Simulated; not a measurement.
Molecule: dichloro(dimethoxy)germane, C2H6Cl2GeO2, net charge 0, singlet state. 
Geometry from a B3LYP-D3(BJ)/def2-TZVP optimisation:
```xyz
13

C      2.0641     0.4821     1.6698
O      1.0371    -0.4366     1.2873
Ge    -0.0033    -0.0497    -0.0784
Cl     1.1444     0.3924    -1.8277
Cl    -1.2355    -1.7754    -0.3543
O     -0.9744     1.3885     0.2146
C     -1.9414     1.3800     1.2681
H      1.6539     1.4657     1.9137
H      2.5429     0.0673     2.5559
H      2.8113     0.5927     0.8804
H     -2.3819     2.3757     1.2985
H     -2.7296     0.6479     1.0769
H     -1.4805     1.1643     2.2356
```

Wanted: vertical ionisation energy (to the doublet state of charge +1; each state is the SCF solution reached for its spin), in eV. Valence correlation only, unless marked. Open shells are spin-unrestricted. No spin-orbit coupling. The frozen core is the preceding noble-gas configuration, with the filled d and f shells of earlier blocks. Non-relativistic. CBS(X,Y): correlation extrapolated as X^-3; Hartree-Fock from the larger set.

| level | program | vertical ionisation energy (eV) |
|---|---|---|
| HF/def2-TZVPPD | unnamed code | 9.78 |
| SVWN5/def2-TZVPD | unnamed code | 10.00 |
| B3LYP/def2-TZVPD | unnamed code | 10.40 |
| BHLYP/def2-TZVPD | unnamed code | 10.78 |
| CAM-B3LYP/def2-TZVPD | unnamed code | 10.79 |
| wB97X-V/def2-TZVPD | unnamed code | 10.89 |
| MP2/def2-SVPD | unnamed code | 11.44 |
| RI-MP2/CBS(def2-TZVPPD,def2-QZVPPD) | unnamed code | 11.61 |
| SCS-MP2/def2-SVPD | unnamed code | 11.34 |
